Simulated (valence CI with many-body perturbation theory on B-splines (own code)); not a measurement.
Results of a calculation; reference values are marked as such.
## Level structure of Md XCVI

Level of theory: valence CI with perturbative core correlation (CI+MBPT): four valence electrons over a frozen Dirac-Fock core [He], a basis of 11 s, 11 p, 9 d, 7 f, 5 g, 2 h, 1 i functions for each j, with the one-electron correlation potential Σ1 (screened to all orders), the two-electron term Σ2, the three-electron term Σ3, Breit, model QED; selected single and double excitations, second order for the rest (own B-spline code, finite nucleus).

No measured spectrum was set against this ion. As an estimate, large intervals hold to a few tenths of a per cent, small ones and those within an open d or f shell to about a per cent. Among the levels kept, up to 330 cm⁻¹ of a level comes from second order outside the variational space, and about a tenth of that is noise between levels of different J, which matters for small intervals.

Levels 1 to 45 of 84, with energies above the lowest level, (2s^2 2p1/2^2) J=0. "Leading %" is the weight of the configuration and term that name the level; weights of strongly mixed levels are sums over their largest components and can fall short. In the jj column 3d3/2^4 stands for four electrons in 3d with j = 3/2.

```csv
No.,Configuration,Term,J,E (eV),Leading %,Leading jj,Second component
1,2s²2p²,³P,0,0,67,2s^2 2p1/2^2 (100 %),33 % 2s²2p² ¹S
2,2s²2p²,³P,1,6401,100,2s^2 2p1/2 2p3/2 (100 %),
3,2s²2p²,¹D,2,6415,66,2s^2 2p1/2 2p3/2 (100 %),34 % 2s²2p² ³P
4,2s2p³,³P°,2,6917,50,2s 2p1/2^2 2p3/2 (100 %),23 % 2s2p³ ⁵S°
5,2s2p³,¹P°,1,7056,32,2s 2p1/2^2 2p3/2 (100 %),29 % 2s2p³ ³D°
6,2s²2p²,³P,2,12892,66,2s^2 2p3/2^2 (99 %),34 % 2s²2p² ¹D
7,2s²2p²,¹S,0,12993,67,2s^2 2p3/2^2 (99 %),33 % 2s²2p² ³P
8,2s2p³,⁵S°,2,13289,51,2s 2p1/2 2p3/2^2 (100 %),46 % 2s2p³ ³D°
9,2s2p³,³D°,3,13332,100,2s 2p1/2 2p3/2^2 (100 %),
10,2s2p³,³P°,0,13454,100,2s 2p1/2 2p3/2^2 (100 %),
11,2s2p³,³S°,1,13488,54,2s 2p1/2 2p3/2^2 (100 %),44 % 2s2p³ ³D°
12,2s2p³,¹D°,2,13489,74,2s 2p1/2 2p3/2^2 (100 %),21 % 2s2p³ ³D°
13,2s2p³,³P°,1,13497,65,2s 2p1/2 2p3/2^2 (100 %),33 % 2s2p³ ¹P°
14,2p⁴,³P,2,14035,67,2p1/2^2 2p3/2^2 (99 %),33 % 2p⁴ ¹D
15,2p⁴,¹S,0,14138,66,2p1/2^2 2p3/2^2 (99 %),34 % 2p⁴ ³P
16,2s2p³,³P°,2,19877,50,2s 2p3/2^3 (100 %),21 % 2s2p³ ⁵S°
17,2s2p³,¹P°,1,20016,34,2s 2p3/2^3 (100 %),27 % 2s2p³ ³D°
18,2p⁴,³P,1,20486,100,2p1/2 2p3/2^3 (100 %),
19,2p⁴,¹D,2,20500,67,2p1/2 2p3/2^3 (100 %),33 % 2p⁴ ³P
20,2s²2p3s,³P°,0,22670,100,2s^2 2p1/2 3s (100 %),
21,2s²2p3s,³P°,1,22673,67,2s^2 2p1/2 3s (100 %),33 % 2s²2p3s ¹P°
22,2s²2p3p,³D,1,22812,74,2s^2 2p1/2 3p1/2 (100 %),22 % 2s²2p3p ¹P
23,2s²2p3p,³P,0,22904,66,2s^2 2p1/2 3p1/2 (99 %),33 % 2s²2p3p ¹S
24,2s2p²3s,⁵P,1,23156,38,2s 2p1/2^2 3s (100 %),33 % 2s2p²3s ³S
25,2s2p²3s,³P,0,23225,66,2s 2p1/2^2 3s (99 %),32 % 2s2p²3s ¹S
26,2s2p²3p,³P°,1,23315,33,2s 2p1/2^2 3p1/2 (100 %),19 % 2s2p²3p ⁵D°
27,2s2p²3p,³P°,0,23320,54,2s 2p1/2^2 3p1/2 (100 %),38 % 2s2p²3p ⁵D°
28,2s²2p3p,³D,2,24743,51,2s^2 2p1/2 3p3/2 (100 %),33 % 2s²2p3p ¹D
29,2s²2p3p,³P,1,24745,50,2s^2 2p1/2 3p3/2 (100 %),30 % 2s²2p3p ³S
30,2s²2p3d,³F°,2,24838,75,2s^2 2p1/2 3d3/2 (100 %),20 % 2s²2p3d ¹D°
31,2s²2p3d,³D°,1,24867,50,2s^2 2p1/2 3d3/2 (100 %),33 % 2s²2p3d ¹P°
32,2s2p²3p,³P°,2,25227,36,2s 2p1/2^2 3p3/2 (92 %),16 % 2s2p²3p ⁵P°
33,2s2p²3p,³D°,1,25244,29,2s 2p1/2^2 3p3/2 (100 %),22 % 2s2p²3p ¹P°
34,2s²2p3d,³F°,3,25283,45,2s^2 2p1/2 3d5/2 (100 %),33 % 2s²2p3d ¹F°
35,2s²2p3d,³P°,2,25286,44,2s^2 2p1/2 3d5/2 (92 %),33 % 2s²2p3d ³D°
36,2s2p²3d,³D,1,25329,49,2s 2p1/2^2 3d3/2 (100 %),32 % 2s2p²3d ⁵F
37,2s2p²3d,³D,2,25333,30,2s 2p1/2^2 3d3/2 (100 %),16 % 2s2p²3d ³F
38,2s2p²3d,³D,3,25761,40,2s 2p1/2^2 3d5/2 (100 %),15 % 2s2p²3d ⁵D
39,2s2p²3d,³D,2,25783,27,2s 2p1/2^2 3d5/2 (100 %),23 % 2s2p²3d ³F
40,2p⁴,³P,0,27043,66,2p3/2^4 (100 %),34 % 2p⁴ ¹S
41,2s²2p3s,³P°,2,29193,99,2s^2 2p3/2 3s (99 %),
42,2s²2p3s,¹P°,1,29207,66,2s^2 2p3/2 3s (99 %),33 % 2s²2p3s ³P°
43,2s²2p3p,³D,2,29370,48,2s^2 2p3/2 3p1/2 (98 %),33 % 2s²2p3p ¹D
44,2s²2p3p,³P,1,29371,49,2s^2 2p3/2 3p1/2 (98 %),28 % 2s²2p3p ³S
45,2s2p²3s,⁵P,2,29536,83,2s 2p1/2 2p3/2 3s (99 %),8 % 2s2p²3s ³P
```

The ionisation energy to 2s²2p ²P°1/2 of the next ion comes out as 39455 eV (NIST: 39500 ± 400 eV (theoretical)). All 84 levels together are meant to be complete up to 31430 eV.

The run behind this took 4.1 min of wall time on one thread of Intel Xeon Platinum 8259CL (Skylake/Cascade Lake). The host was shared with other jobs, which can slow a run.
